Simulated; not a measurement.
Reaction (ligand exchange at the Si–N bond): `C[Si](N)(O)[SiH3]` + HCl → `C[Si](O)([SiH3])Cl` + NH₃

Computed with an electronic-structure code on PBE0-D4/def2-TZVP structures; ΔE is electronic, products minus reactants. CCSD(T)/CBS is the MP2 limit (def2-TZVPP, def2-QZVPP) plus CCSD(T) − MP2 in def2-TZVPP, frozen cores. This one scheme is used for every species. Each species was taken in one conformer, which may not be the lowest.

`C[Si](N)(O)[SiH3]`:

Z-matrix (Å, degrees):
```
C
Si 1 1.866
H 1 1.094 2 110.9
H 1 1.093 2 111.3 3 120.5
H 1 1.092 2 110.5 3 -119.7
N 2 1.721 1 106.0 3 -54.7
O 2 1.653 1 112.7 3 65.2
Si 2 2.347 1 112.1 3 -179.1
H 6 1.007 2 121.6 1 -169.6
H 6 1.007 2 120.3 1 -21.1
H 7 0.960 2 115.7 1 -73.4
H 8 1.492 2 109.8 1 53.4
H 8 1.491 2 110.6 1 171.8
H 8 1.489 2 112.9 1 -66.8
```

HCl:

```xyz
2

Cl    0.368   -0.347   -0.391
H    -0.368    0.347    0.391
```

`C[Si](O)([SiH3])Cl`:

Z-matrix (Å, degrees):
```
C
Si 1 1.859
H 1 1.093 2 110.3
H 1 1.092 2 110.6 3 120.2
H 1 1.093 2 110.7 3 -120.2
O 2 1.642 1 112.3 3 59.5
Si 2 2.338 1 114.8 3 -62.1
Cl 2 2.077 1 106.4 3 178.8
H 6 0.959 2 118.4 1 62.6
H 7 1.488 2 110.5 1 62.4
H 7 1.485 2 110.2 1 -176.7
H 7 1.488 2 109.0 1 -56.8
```

NH₃:

Cartesian coordinates in Å:
```
N 0.110 -0.160 0.204
H 0.243 0.826 0.388
H 0.532 -0.354 -0.696
H -0.886 -0.312 0.104
```

```json
{"species": "`C[Si](N)(O)[SiH3]`", "CCSD(T)/CBS(def2) energy (Eh)": "-751.59825"}
{"species": "HCl", "CCSD(T)/CBS(def2) energy (Eh)": "-460.38127"}
{"species": "`C[Si](O)([SiH3])Cl`", "CCSD(T)/CBS(def2) energy (Eh)": "-1155.49045"}
{"species": "NH₃", "CCSD(T)/CBS(def2) energy (Eh)": "-56.50880"}
```

**Question.** Work out ΔE.

**Answer.** ΔE = (-1155.49045) + (-56.50880) − (-751.59825) − (-460.38127) = -0.01973 Eh = -51.8 kJ/mol.

Largest T1 diagnostic among the species: 0.012.

Wall-clock times of runs on species here (2 to 14 atoms): PBE0-D4/def2-TZVPP single point (4 runs), 0.2 to 4.7 s each on 2 to 4 threads, plus one NVIDIA H100 GPU for one of the runs; CCSD(T)/def2-QZVPP single point (2 runs), 0.95 to 10 s each on 2 threads; PBE0-D4/def2-TZVP vibrational analysis (3 runs), 1.5 s to 3.6 min each on 2 to 4 threads; MP2/def2-QZVPP single point (2 runs), 5.5 to 30 s each on 2 to 4 threads, plus one NVIDIA H100 GPU for one of the runs. They ran on AMD EPYC 7R13 or Arm Neoverse V1 (where recorded). Some hosts and some GPUs were shared, and the program was a development build.
